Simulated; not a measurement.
Charge is removed step by step from the 6p down level of neutral darmstadtium, starting from [Hg] 5f14 6p(up 3, down 3) 6d9 7s1. All-electron calculation, scalar-relativistic Kohn-Sham, PBE, spin-polarised, spherical densities, point nucleus; open shells are filled with parallel spins first (spin-orbit coupling, left out, can overturn this in heavy ions). Program: a radial shooting solver on a logarithmic mesh with Libxc functionals.

removed (e)  E - E(0) (eV)  eigenvalue (eV)  E minus straight line (eV)
0                    0.000          -52.325                       0.000
0.25                13.384          -54.986                      -1.054
0.5                 27.451          -57.783                      -1.426
0.75                42.231          -60.698                      -1.084
1                   57.753          -63.717                       0.000

Removing the whole electron costs 57.753 eV by Delta-SCF, against 52.325 eV from minus the eigenvalue at the starting occupation. Slater's transition state (half an electron removed) gives 57.783 eV. Integrating minus the eigenvalue over the occupation (Janak's theorem) gives 57.862 eV. In this scalar-relativistic scheme the density is built from large components alone, so the theorem holds only approximately. The mean slope of the eigenvalue, de/dn, is 11.4 eV per electron.

Cost: 5 timed runs behind this needed 0.35 to 0.55 s of wall time each (median 0.4 s), on one thread (processor not recorded).
